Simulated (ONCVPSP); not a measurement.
**What the settings do to the ONCV potential of radon**

Base potential:

```json
{
 "Element": "Rn (Z = 86)",
 "Generator": "ONCVPSP 4.0.1",
 "Type": "optimised norm-conserving Vanderbilt (ONCV)",
 "Functional": "PBE",
 "Relativity": "scalar-relativistic",
 "Frozen core": "[Xe] 4f14 5d10",
 "Valence charge": "8",
 "Reference configuration": "6s2 6p6",
 "Partial waves": "6s: rc 1.75 bohr, ncon 3, nbas 7, qcut 3 1/bohr, 2 projectors, debl 1 Ha; 6p: rc 1.75 bohr, ncon 4, nbas 7, qcut 3.9 1/bohr, local",
 "Local potential": "the p channel",
 "Core correction": "Teter function, fcfact 1.75, rcfact 1.6"
}
```

All-electron outer shells of the reference configuration (PBE, scalar-relativistic, ld1.x):

```csv
shell,level (eV),outermost node (bohr),outermost maximum (bohr)
5p,-127.78,0.45,0.81
5d,-46.27,0.48,0.94
6s,-21.88,0.90,1.64
6p,-7.71,1.04,2.06
```

Cutoffs, loose and tight: the cutoffs (Ha) at which the residual kinetic energy of the hardest occupied pseudo-wave falls to 1 and 0.1 mHa per electron. They do not see the model core or the augmentation charge, which bear on the density cutoff. Test errors are all-electron minus pseudo excitation energies from the reference, over the configurations 6s2 6p5; 6s2 6p4; 6s2 6p3; 6s2 6p5.5. A dash means not determined; rows that change the core or the reference have their own tests.

```tsv
change	outcome	cutoff, loose	cutoff, tight	bound ghosts	GHOST(+) flags above zero	largest test error (meV)
base	generated	42 Ha	75 Ha	none	none	-247
core correction Teter function, fcfact 1.7, rcfact 1.6	generated	42 Ha	75 Ha	none	none	-242
core correction Teter function, fcfact 2.1, rcfact 1.6	generated	42 Ha	75 Ha	none	none	-280
core correction Teter function, fcfact 3, rcfact 1.6	generated	42 Ha	75 Ha	none	none	-356
core correction Teter function, fcfact 4.1, rcfact 1.6	generated	42 Ha	75 Ha	none	none	-444
core correction Teter function, fcfact 4.7, rcfact 1.6	generated	42 Ha	75 Ha	none	none	-484
core correction Teter function, fcfact 6, rcfact 1.6	generated	42 Ha	75 Ha	none	none	-569
core correction Teter function, fcfact 6.6, rcfact 1.6	generated	42 Ha	75 Ha	none	none	-604
core correction Teter function, fcfact 7.4, rcfact 1.6	generated	42 Ha	75 Ha	none	none	-648
```

Reading the sweep of the fcfact (base included, trends over the rows without a ghost): The loose cutoff stays near 42 Ha. The median size of the test errors (rows with all tests solved) rises from 52.2 meV at 1.7 to 146.0 meV at 7.4.

Cost: 9 timed runs behind this took 3.1 to 3.3 s of wall time each (median 3.2 s), on one thread (processor not recorded).
